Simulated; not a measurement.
Start from `CBO[SiH](N)F` and change one atom or group to get `CBO[SiH2]F`.

PBE0-D4/def2-TZVP geometries, multiplicity 1. Each molecule was computed in one conformer, which needn't be the lowest.

```json
{"property": "HOMO–LUMO gap (PBE/def2-TZVPP) / eV", "`CBO[SiH](N)F`": "5.57"}
{"property": "HOMO energy (B3LYP/def2-TZVPP) / eV", "`CBO[SiH](N)F`": "-7.87"}
{"property": "HOMO–LUMO gap (B3LYP/def2-TZVPP) / eV", "`CBO[SiH](N)F`": "7.58"}
{"property": "HOMO–LUMO gap (PBE0/def2-TZVPP) / eV", "`CBO[SiH](N)F`": "8.09"}
{"property": "LUMO energy (ωB97M-V/def2-TZVPP) / eV", "`CBO[SiH](N)F`": "1.86"}
{"property": "HOMO energy (ωB97M-V/def2-TZVPP) / eV", "`CBO[SiH](N)F`": "-10.57"}
```

Give the same properties after the change, and the shifts. (An estimate is asked.)

The program gave:
| property | `CBO[SiH2]F` | shift |
| --- | --- | --- |
| HOMO–LUMO gap (PBE/def2-TZVPP) / eV | 5.75 | 0.18 |
| HOMO energy (B3LYP/def2-TZVPP) / eV | -8.35 | -0.48 |
| HOMO–LUMO gap (B3LYP/def2-TZVPP) / eV | 7.82 | 0.24 |
| HOMO–LUMO gap (PBE0/def2-TZVPP) / eV | 8.25 | 0.16 |
| LUMO energy (ωB97M-V/def2-TZVPP) / eV | 1.64 | -0.22 |
| HOMO energy (ωB97M-V/def2-TZVPP) / eV | -10.91 | -0.34 |

With PBE0 the HOMO falls by 0.41 eV and the LUMO falls by 0.25 eV, so the gap widens by about 0.16 eV. PBE moves the HOMO by -0.43 eV and ωB97M-V by -0.34 eV.

B3LYP here is the variant with VWN-RPA as its local correlation; programs differ in this.

Positive LUMOs are unbound, so they and the gaps depend on the basis.

Wall times of runs on species here (11 to 13 atoms): PBE0-D4/def2-TZVPP single point (2 runs), 2.2 to 2.6 s each on 2 to 4 threads, plus one NVIDIA H100 GPU for one of the runs; PBE0-D4/def2-TZVP relaxation (2 runs), 32 to 43 s each on 2 to 4 threads, plus one NVIDIA H100 GPU for one of the runs. They ran on AMD EPYC 7R13 or Arm Neoverse V1. The hosts and some GPUs were shared, so the times are rough. The program was a development build.
